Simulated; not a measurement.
Candidate structures and what became of them. C5H11O3Si, drawn as [CH2]O[Si](C=C)(OC)OC. Multiplicity 2 throughout.

Each start was first relaxed at a cheaper level, as named. Atoms are numbered as in the pre-relaxed start A:

```xyz
20

C     -2.8425    -0.7934    -0.8540
O     -1.8570     0.0966    -0.6842
Si    -0.3982     0.0138     0.0435
C      0.7544    -1.1459    -0.9135
C      2.0702    -1.0072    -0.9960
O     -0.6664    -0.4893     1.5621
C      0.2634    -0.6291     2.6012
O      0.1761     1.5276     0.1389
C      0.4454     2.4230    -0.9048
H     -3.7097    -0.4306    -1.3712
H     -2.8688    -1.6787    -0.2486
H      0.3026    -1.9823    -1.4359
H      2.5842    -0.1988    -0.5005
H      2.6938    -1.6894    -1.5542
H      0.7546     0.3230     2.8062
H     -0.2796    -0.9601     3.4866
H      1.0226    -1.3697     2.3390
H      0.8073     3.3499    -0.4588
H      1.2066     2.0169    -1.5745
H     -0.4590     2.6236    -1.4814
```
Charge 0, spin multiplicity 2.

Level of theory: B3LYP (VWN5)/def2-SVP, unrestricted.

|  | start | first stationary point | final structure | point group; torsions C1-O2-Si3-C4, O2-Si3-C4-C5 (°) | ΔE (kcal/mol) |
|---|---|---|---|---|---|
| A | flat 2D drawing taken as the geometry; pre-relaxed with GFN2-xTB | minimum | same bonds | C1; 87, 118 | 0.0 |
| B | reference geometry (rough xTB geometry); pre-relaxed with GFN2-xTB | minimum | same bonds | C1; 162, -1 | 0.5 |
| C | torsions set: C1-O2-Si3-C4 = 60 deg, O2-Si3-C4-C5 = 90 deg; pre-relaxed with GFN2-xTB | minimum | same bonds | C1; 162, -1 | 0.5 |

ΔE is the electronic energy of the final structure above the lowest one found. Bonds are judged by distance (1.2 times the sum of covalent radii, 1.32 for bridging hydrogen, 1.5 where pieces are held stiffly; atoms across a flat four-ring of two O, N, S or halogen bridges, and doubly bridged s-block atoms, are not joined). These are local relaxations, not a global search.
